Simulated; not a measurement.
Someone proposes this structure and relaxes it. H2Li2, start arrangement: tetrahedron, atoms in the order Li-H-Li-H.

```xyz
4

Li     0.0000     0.0000     0.9986
H      0.9490     0.0000    -0.3329
Li    -0.4745     0.8219    -0.3329
H     -0.4745    -0.8219    -0.3329
```
Charge 0, spin multiplicity 1.

Task: Does this structure survive relaxation with r2SCAN/6-31G, restricted as run, and what comes out?

Result: After 9 energy evaluations the energy has fallen by 3.48 eV and the network of the start is kept, and the end is planar, 4 bonds (2 H with 2 neighbours, 2 Li with 2 neighbours). The end point (D2h): minimum.

Final geometry:
```xyz
4

Li     0.3469    -0.6008     0.9783
H      1.1773     0.6797     0.0000
Li    -0.3469     0.6008    -0.9783
H     -1.1773    -0.6797     0.0000
```

Bonds are judged by distance (1.2 times the sum of covalent radii, 1.32 for bridging hydrogen, 1.5 where pieces are held stiffly; atoms across a flat four-ring of two O, N, S or halogen bridges, and doubly bridged s-block atoms, are not joined).
